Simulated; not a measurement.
C2H5N3Si, SMILES C1C=N[SiH](N)N=1.

Geometry optimised at B3LYP-D3(BJ)/def2-SVP. The structure was generated by enumeration, and PubChem lists no compound with its InChIKey, so it may never have been made. One conformer was computed; it need not be the lowest.

Two levels are set side by side: PBE/def2-SVPD and CAM-B3LYP/def2-SVPD. Energy differences of separate SCF runs at the same geometry; the states with an electron removed or added have multiplicity 2 and 2. Differences are taken from unrounded values.

```tsv
quantity	CAM-B3LYP
vertical ionisation energy (eV)	9.68
vertical electron affinity (eV)	0.34
vertical singlet–triplet gap (eV)	3.06
```

### Question
What does PBE give, and how far is it from CAM-B3LYP? (An estimate is asked for; the answer gives what the named calculation found.)

### Answer

```
quantity                            PBE  PBE minus CAM-B3LYP
---------------------------------  ----  -------------------
vertical ionisation energy (eV)    8.96                -0.72
vertical electron affinity (eV)    0.45                 0.11
vertical singlet–triplet gap (eV)  2.61                -0.45
```
